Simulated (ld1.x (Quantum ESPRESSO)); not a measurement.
# aluminium: PAW pseudisation with PBE, non-relativistic reference atom.

| Quantity | Value |
| --- | --- |
| Element | Al |
| Generator | ld1.x (Quantum ESPRESSO) 7.5 |
| Type | PAW |
| Functional | PBE |
| Relativity | non-relativistic |
| Frozen core | [He] |
| Valence charge | 11 |
| Reference configuration | 2s2 2p6 3s2 3p1 |
| Partial waves | 2s (bound): rcut 1.10, rcutus 1.15 bohr; 3s (bound): rcut 1.10, rcutus 1.15 bohr; 2p (bound): rcut 0.95, rcutus 1.15 bohr; 3p (bound): rcut 0.95, rcutus 1.15 bohr; 3d channel at 0.45 Ry: rcut 1.00, rcutus 1.20 bohr |
| Local potential | all-electron potential smoothed inside 1.20 bohr (lloc = -1) |
| Core correction | Bessel-smoothed model core, default radius (core density twice the valence density) |
| Augmentation charge | BESSEL, radius 0.85 bohr |

All-electron outer shells of the reference configuration (PBE, non-relativistic, ld1.x):

```
shell  level (eV)  outermost node (bohr)  outermost maximum (bohr)
   1s    -1507.68                      –                      0.08
   2s     -107.72                   0.17                      0.50
   2p      -69.68                      –                      0.43
   3s       -7.73                   0.80                      2.09
   3p       -2.72                   0.82                      2.64
```

Q: Estimate the cutoffs (Ry, on a coarse ladder) from which the occupation-weighted sum of valence levels, in a spherical-Bessel basis at the reference potential, stays within 10 and 1 mRy of its value at 400 Ry.

A: 90 Ry and 140 Ry.

Q: Does the potential have ghost states?

A: No extra level below or beside the all-electron valence levels (s, p, d, f tested).

Q: Is the overlap operator S = 1 + Σ q|β⟩⟨β| positive definite (Bessel basis up to 400 Ry)?

A: Yes: its lowest eigenvalue is 0.14 (p channel).

Q: Which valence shell sets the plane-wave cutoff?

A: 3p: its level needs 100 Ry to come within 1 mRy, against 80 Ry for 3s.

Test run stopped at test 4 of 7 (negative rho), 3 before it not solved. Not counted: 2s2 2p6 3s2 3p0 (solver errors, printed error -1499 eV); 2s2 2p6 3s1 3p0 (solver errors, printed error -1383 eV); 2s2 2p6 3s0 3p0 (solver errors, printed error -1166 eV).

Cost: the run behind this needed 1.9 s of wall time on one thread (processor not recorded).
